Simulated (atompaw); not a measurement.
## Pseudopotential generation for vanadium: PAW (atompaw), PBE, non-relativistic.

```json
{
  "Element": "vanadium",
  "Generator": "atompaw 4.2.0.5",
  "Type": "PAW",
  "Functional": "PBE",
  "Relativity": "non-relativistic",
  "Frozen core": "[Ne]",
  "Valence charge": "13",
  "Reference configuration": "3s2 3p6 3d2 4s0 4p0 (charge +3)",
  "Partial waves": "3s (bound): rc 1.35 bohr; 4s (bound, empty): rc 2.25 bohr; 3p (bound): rc 1.70 bohr; 4p (bound, empty): rc 1.40 bohr; 3d (bound): rc 2.25 bohr; 3d channel at 2.45 Ry: rc 2.25 bohr",
  "Local potential": "bessel scheme, radius 1.95 bohr",
  "Core correction": "smooth core density matched at 1.80 bohr",
  "Augmentation charge": "sinc compensation charge, radius 2.05 bohr; PAW radius 2.25 bohr; waves and projectors: custom polynom2 7 10 vanderbiltortho"
}
```

All-electron outer shells of the reference configuration (PBE, non-relativistic, ld1.x):

```
shell  level (eV)  outermost node (bohr)  outermost maximum (bohr)
   2p     -536.95                      –                      0.21
   3s     -102.68                   0.38                      0.82
   3p      -77.13                   0.35                      0.84
   3d      -37.16                      –                      0.85
   4s      -27.58                   1.14                      2.29
   4p      -21.79                   1.22                      2.59
```

Calculated quality:

```json
{
 "Cutoffs needed": "25 Ry and 110 Ry (the cutoffs (Ry, on a coarse ladder) from which the occupation-weighted sum of valence levels, in a spherical-Bessel basis at the reference potential, stays within 10 and 1 mRy of its value at 400 Ry)",
 "Ghost test": "no extra level below or beside the all-electron valence levels (s, p, d, f tested) (spherical-Bessel basis up to 400 Ry, 20 bohr box)",
 "Lowest eigenvalue of the overlap operator": "0.49 (s channel)",
 "Overlap eigenvalues printed by atompaw (projector basis)": "0.287, 0.414, 3.32, 21.7, 66.1, 5.74e+05",
 "Share of each valence orbital outside the PAW sphere": "3s 0 %, 4s 61 %, 3p 1 %, 4p 74 %, 3d 5 %"
}
```

Generation and tests took about 0.4 s on one core of a shared server CPU.
